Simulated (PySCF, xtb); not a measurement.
Ga(F)2(Cl)(OH2) (ClF₂GaH₂O), SMILES O.[F][Ga]([F])[Cl] (of its parts, which are bonded in the computed structure), neutral, multiplicity 1.

Harmonic wavenumbers (cm⁻¹) from GFN2-xTB in xtb at its own minimum, in rising order: 56, 66, 110, 129, 142, 180, 254, 364, 426, 440, 460, 497, 1418, 3454, 3476.

Problem. What does r2SCAN-D4/def2-SVP (PySCF) give at its own minimum? (The exact figures need the calculation; the answer reports its results.)

Solution. 104, 110, 141, 183, 202, 259, 366, 430, 581, 659, 683, 731, 1605, 3718, 3814. Paired by order, the mean absolute difference is 141 cm⁻¹ and the zero-point energies are 16.4 and 19.4 kcal/mol.
